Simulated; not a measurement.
`Cl[SiH2][SnH3]` + `C[SiH2]C` → `C[SiH](C)[SiH2]Cl` + `[SnH4]`  (formal exchange of groups at the Si–Sn bond)

Program: an electronic-structure code. Geometries: PBE0-D4/def2-TZVP. ΔE: electronic, gas phase. CCSD(T)/CBS adds triple-zeta CCSD(T) − MP2 to the extrapolated MP2 energy (def2 sets, frozen cores). DFT in def2-TZVPP. def2 core potentials past Kr. For Sn outer-core shells are correlated without core-valence functions, which leaves a few kJ/mol of doubt a bond. One conformer a species, not always the lowest.

```
         level  ΔE (kJ/mol)
          PBE0         21.8
CCSD/CBS(def2)         27.7
```

(1) What does CCSD(T)/CBS give? (An estimate is asked.)

Largest T1 diagnostic among the species: 0.013.

Results:

(1) The calculation gave: +26.1 kJ/mol. The listed levels differ from it by -4.3, 1.6 kJ/mol.

The D4 term adds −6.6 kJ/mol with B3LYP and −4.1 kJ/mol with PBE0; it sums over pairs of atoms, weighted by their polarisabilities, and B3LYP, whose exchange is more repulsive, gets the larger term. In def2-TZVPP, CCSD(T) changes the Hartree–Fock value by −7.8 kJ/mol (the triples alone add −1.6 kJ/mol) and MP2 changes it by −3.3 kJ/mol.

B3LYP here is the variant with VWN-RPA as its local correlation; programs differ in this.

CCSD(T)/CBS has its own doubt, a few kJ/mol and more with outer-core shells, so smaller differences from it don't rank the levels.

Wall times of runs on species here (5 to 14 atoms): PBE0-D4/def2-TZVPP single point (4 runs), 0.6 to 3.8 s each on 2 threads, plus one NVIDIA H100 GPU for one of the runs; PBE0-D4/def2-TZVP vibrational analysis (3 runs), 22 s to 2.3 min each on 2 threads. They ran on AMD EPYC 7R13 or Arm Neoverse V1 (where recorded). Some hosts and some GPUs were shared, and the program was a development build.
